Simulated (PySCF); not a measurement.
Predicted microwave data (PBE0/pcSseg-1 in PySCF (dipole) on a GFN2-xTB geometry, gas phase) for one isomer of C4H12O2Si2:

```
Rotational constants : A = 2906, B = 818.4, C = 675.8 MHz
Dipole components    : |μa| = 0.50 D, |μb| = 1.07 D, |μc| = 0.20 D
Inertial defect      : -43.53 u·Å²
κ                    : -0.87
```

Question: Which structure is it? (One computed conformer of each.)
A. `[CH3:1][CH:2]([CH3:3])[C:4](=[O:5])[O:6][SiH2:7][SiH3:8]` with C1–C2–C4–O5 119°, C2–C4–O6–Si7 180°, C4–O6–Si7–Si8 0°
B. `[SiH3:1][O:2][C@H:3]1[CH2:4][O:5][CH2:6][CH2:7][SiH2:8]1` with Si1–O2–C3–C4 143°, O2–C3–C4–O5 179°, C3–C4–O5–C6 -73°, C4–O5–C6–C7 73°, O5–C6–C7–Si8 -56°
C. `[CH2:1]=[CH:2][O:3][Si@:4]([OH:5])([SiH3:6])[CH2:7][CH3:8]` with C1–C2–O3–Si4 -4°, C2–O3–Si4–O5 174°, O3–Si4–O5–H 41°, O3–Si4–C7–C8 -43°
D. `[O:1]=[CH:2][SiH2:3][C@@H:4]([SiH3:5])[CH2:6][CH2:7][OH:8]` with O1–C2–Si3–C4 89°, C2–Si3–C4–Si5 146°, Si3–C4–C6–C7 45°, C4–C6–C7–O8 -60°, C6–C7–O8–H 144°
E. `[CH2:1]=[CH:2][CH2:3][Si:4]([OH:5])([OH:6])[SiH2:7][CH3:8]` with C1–C2–C3–Si4 -95°, C2–C3–Si4–O5 55°, C3–Si4–O5–H -37°, C3–Si4–O6–H 170°, C3–Si4–Si7–C8 49°

Answer: B. It is [SiH3]O[C@H]1COCC[SiH2]1, an asymmetric top, point group C1. The candidates at the same level (rigid rotor, commonest isotopes):

| SMILES | A (MHz) | B (MHz) | C (MHz) | μa (D) | μb (D) | μc (D) | Δ (u·Å²) | point group | rotor |
| --- | --- | --- | --- | --- | --- | --- | --- | --- | --- |
| [SiH3]O[C@H]1COCC[SiH2]1 | 2906 | 818.4 | 675.8 | 0.50 | 1.07 | 0.20 | -43.53 | C1 | asymmetric top |
| CC(C)C(=O)O[SiH2][SiH3] | 2755 | 786.6 | 715.6 | 1.52 | 1.43 | 0.00 | -119.68 | Cs | near-prolate asymmetric top |
| O=C[SiH2][C@@H]([SiH3])CCO | 2186 | 948.4 | 742.0 | 0.78 | 0.78 | 1.44 | -82.96 | C1 | asymmetric top |
| C=CO[Si@](O)([SiH3])CC | 1396 | 1215 | 892.0 | 1.68 | 0.04 | 0.08 | -211.30 | C1 | asymmetric top |
| C=CC[Si](O)(O)[SiH2]C | 2350 | 765.0 | 727.0 | 0.31 | 0.02 | 0.65 | -180.53 | C1 | near-prolate asymmetric top |

`CC(C)C(=O)O[SiH2][SiH3]` has C 6 % too high; `O=C[SiH2][C@@H]([SiH3])CCO` has A 25 % too low; `C=CO[Si@](O)([SiH3])CC` has A 52 % too low; `C=CC[Si](O)(O)[SiH2]C` has A 19 % too low. No structure here is proved a minimum.

Timing: 5 timed runs behind this (PBE0/pcSseg-1 NMR shielding; inputs of 20 atoms) took 61 s to 2.1 min of wall time each (median 92 s), on one thread of various Arm Neoverse and Intel Xeon processors. The hosts were shared with other jobs, which can slow a run.
